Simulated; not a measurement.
The numbers below are computed, except where a source is named.
At19+, 66 electrons, occupied as [Kr] 4d10 4f14 5s2 5p4.

Code: a radial shooting solver on a logarithmic mesh with Libxc functionals. Model: Dirac Kohn-Sham, LB94 model potential, spin-unpolarised, spherical densities, finite nucleus; open shells fill j = l - 1/2 first; Fermi nuclear charge, rms radius 5.5391 fm.

Energy parts (Ry):
part                    energy
kinetic             53913.8177
electron-nucleus  -113991.9452
Hartree             15296.8363
(The LB94 potential has no energy functional, so no total or exchange-correlation energy is given.)

Orbitals (lengths in bohr, moments of r in powers of bohr):
| orbital | occ. | eigenvalue (Ry) | <r> | small-component weight |
|---|---|---|---|---|
| 1s1/2 | 2 | -7086.777 | 0.01527 | 1.06e-01 |
| 2s1/2 | 2 | -1311.855 | 0.06348 | 2.47e-02 |
| 2p1/2 | 2 | -1264.557 | 0.05183 | 2.49e-02 |
| 2p3/2 | 4 | -1071.996 | 0.06113 | 2.16e-02 |
| 3s1/2 | 2 | -344.6518 | 0.1650 | 8.36e-03 |
| 3p1/2 | 2 | -322.8470 | 0.1555 | 8.33e-03 |
| 3p3/2 | 4 | -279.4226 | 0.1723 | 7.39e-03 |
| 3d3/2 | 4 | -243.4303 | 0.1493 | 7.29e-03 |
| 3d5/2 | 6 | -234.2689 | 0.1543 | 7.04e-03 |
| 4s1/2 | 2 | -104.9560 | 0.3622 | 2.93e-03 |
| 4p1/2 | 2 | -95.34158 | 0.3618 | 2.85e-03 |
| 4p3/2 | 4 | -84.47275 | 0.3965 | 2.47e-03 |
| 4d3/2 | 4 | -68.71780 | 0.3966 | 2.29e-03 |
| 4d5/2 | 6 | -66.66847 | 0.4073 | 2.20e-03 |
| 4f5/2 | 6 | -46.10744 | 0.4038 | 1.88e-03 |
| 4f7/2 | 8 | -45.60309 | 0.4091 | 1.84e-03 |
| 5s1/2 | 2 | -43.21325 | 0.7386 | 9.97e-04 |
| 5p1/2 | 2 | -39.46378 | 0.7641 | 9.34e-04 |
| 5p3/2 | 2 | -36.60236 | 0.8223 | 8.37e-04 |

The highest occupied level is 5p3/2 at -498.00 eV. The electron density at the nucleus is 3.507e+06 e/bohr^3. The density falls to 0.001 e/bohr^3 at r = 1.74 bohr. For comparison, the ionisation energy in NIST's Atomic Spectra Database is 510 eV (theoretical). In exact Kohn-Sham theory the highest level is minus the ionisation energy, but local and semilocal functionals leave it too shallow, through self-interaction and a potential that decays too fast; potentials with the right tail come closer. Summed over all electrons, <r^2> = 10.49 bohr^2, which gives a Langevin (diamagnetic) susceptibility term of -8.31 x 10^-6 cm^3/mol.

Beside tabulated values, note that spin-unpolarised runs miss the spin-polarisation part of the exchange energy of open shells.

Time and hardware: the calculation behind this took 0.24 s of wall time on one thread (processor not recorded).
